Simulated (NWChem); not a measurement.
System: CH$_{7}$AlO; SMILES of its parts CO.[AlH3]

```xyz
10

Al    -0.1002    -1.3515    -0.0003
H     -0.9458    -1.4251    -1.3592
H      1.4034    -1.9140    -0.0053
H     -0.9370    -1.4276     1.3639
C     -0.3270     1.7743     0.0006
O      0.4718     0.5766    -0.0012
H     -0.1263     2.3607     0.9018
H     -1.3657     1.4449    -0.0001
H     -0.1260     2.3635    -0.8986
H      1.4235     0.7571    -0.0005
```
Atoms are numbered in this order, from 1.

This is a stationary point of B3LYP/6-31G* (spherical d) (NWChem), point group Cs. 

Question: Is it a minimum? If not, what does it relax to?

Answer: No. It has an imaginary frequency of 148i cm⁻¹. Following that mode (on a finer grid) lowers the energy by 0.8 kcal/mol and ends, with real frequencies alone, at point group C1:
```xyz
10

Al    -0.0739    -1.2883    -0.0598
H     -0.7107    -1.1303    -1.5268
H      1.3775    -1.9624     0.0289
H     -1.0994    -1.4310     1.1586
C     -0.3389     1.7178     0.0133
O      0.5630     0.6075     0.2351
H      0.1299     2.6402     0.3652
H     -1.2263     1.5026     0.6082
H     -0.6080     1.7915    -1.0441
H      1.4065     0.7568    -0.2236
```
